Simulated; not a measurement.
Reactions of `C[SiH2][Se]C=O`.

Computed with an electronic-structure code on PBE0-D4/def2-TZVP structures; ΔE is electronic, products minus reactants. CBS: MP2 limit from def2 TZ/QZ plus the TZ coupled-cluster correction, frozen cores. This one scheme is used for every species. DFT in def2-TZVPP. For Ga, Ge, Se outer-core shells are correlated without core-valence functions, which leaves a few kJ/mol of doubt a bond. Scalar relativity is left out up to krypton. One conformer a species, not always the lowest.

```json
{"reaction": "`C[SiH2][Se]C=O` + `[NH2][AlH2]` → `C[SiH2][NH][AlH2]` + `O=C[SeH]`", "CCSD(T)/CBS(def2) (eV)": "0.10"}
{"reaction": "`C[SiH2][Se]C=O` + `OCO` → `C[SiH2]OCO` + `O=C[SeH]`", "CCSD(T)/CBS(def2) (eV)": "-0.24"}
{"reaction": "`C[SiH2][Se]C=O` + `OB(O)[O][GeH3]` → `C[SiH2]OB(O)O` + `O=C[Se][GeH3]`", "CCSD(T)/CBS(def2) (eV)": "?"}
{"reaction": "`C[SiH2][Se]C=O` + `O[SiH3]` → `C[SiH2]O[SiH3]` + `O=C[SeH]`", "CCSD(T)/CBS(def2) (eV)": "-0.48"}
{"reaction": "`C[SiH2][Se]C=O` + `FCCl` → `C[SiH2]C(F)Cl` + `O=C[SeH]`", "CCSD(T)/CBS(def2) (eV)": "0.84"}
{"reaction": "`C[SiH2][Se]C=O` + `[SH][GaH2]` → `C[SiH2][S][GaH2]` + `O=C[SeH]`", "CCSD(T)/CBS(def2) (eV)": "?"}
{"reaction": "`C[SiH2][Se]C=O` + `[F][Ga]([Cl])[GeH3]` → `C[SiH2][Ga]([F])[Cl]` + `O=C[Se][GeH3]`", "CCSD(T)/CBS(def2) (eV)": "0.16"}
{"reaction": "`C[SiH2][Se]C=O` + `CC=S` → `C[SiH2]CC=S` + `O=C[SeH]`", "CCSD(T)/CBS(def2) (eV)": "0.65"}
```

(1) Fill in the missing values. (An estimate is asked.)

Largest T1 diagnostic: 0.016, for `CC=S`.

Answers

(1) The calculation gave: `C[SiH2][Se]C=O` + `OB(O)[O][GeH3]` → `C[SiH2]OB(O)O` + `O=C[Se][GeH3]`: -0.74 eV; `C[SiH2][Se]C=O` + `[SH][GaH2]` → `C[SiH2][S][GaH2]` + `O=C[SeH]`: 0.00 eV.

Wall-clock times of runs on species here (5 to 13 atoms): PBE0-D4/def2-TZVPP single point (19 runs), 0.6 to 6.5 s each on 2 to 4 threads, plus one NVIDIA H100 GPU for one of the runs; PBE0-D4/def2-TZVP vibrational analysis (12 runs), 9.5 s to 6.1 min each on 2 to 4 threads, plus one NVIDIA H100 GPU for 2 of the runs. They ran on various AMD EPYC and Arm Neoverse processors (where recorded). Some hosts and some GPUs were shared with other jobs. The program was a development build.
